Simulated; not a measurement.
The numbers below are computed, except where a source is named.
Pa III, configuration [Xe] 4f14 5d10 5f2 6s1 6p6 6d1 7p1 (not the ground configuration). Code: a radial shooting solver on a logarithmic mesh with Libxc functionals. Model: scalar-relativistic Kohn-Sham, LDA (Slater exchange, Perdew-Wang correlation), spin-polarised, spherical densities, point nucleus; open shells are filled with parallel spins first (spin-orbit coupling, left out, can overturn this in heavy ions).

X-ray form factor f0, the Fourier transform of the density (f0(0) = 89):

| sin(theta)/lambda (1/angstrom) | f0 (electrons) |
|---|---|
| 0.05 | 87.673 |
| 0.1 | 84.389 |
| 0.15 | 80.295 |
| 0.2 | 76.009 |
| 0.25 | 71.788 |
| 0.3 | 67.798 |
| 0.4 | 60.776 |
| 0.5 | 54.860 |
| 0.6 | 49.711 |
| 0.8 | 41.250 |
| 1 | 34.856 |
| 1.25 | 28.715 |
| 1.5 | 23.839 |
| 2 | 17.320 |

Time and hardware: the run behind this took 0.45 s of wall time on one thread (processor not recorded).
